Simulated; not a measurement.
H2AlS, SMILES `[AlH-][SH]` (charge -1, multiplicity 3).

Cartesian coordinates (Å):
SMILES: [AlH-][SH]
```xyz
4

Al     0.9439     0.5279    -0.3834
S     -1.1875     0.4408     0.5195
H      2.0273    -0.5399     0.1831
H     -1.7837    -0.4288    -0.3192
```
Charge -1, spin multiplicity 3.

Problem. Give the CASSCF energy and the corrected energy for the program with frozen-core SC-NEVPT2@CASSCF(2e,2o)/aug-cc-pVTZ // B3LYP-D3(BJ)/def2-TZVPD.

Solution. 
| Item | Result |
|---|---|
| CASSCF energy | -640.6505 Ha |
| corrected energy | -640.9034 Ha |
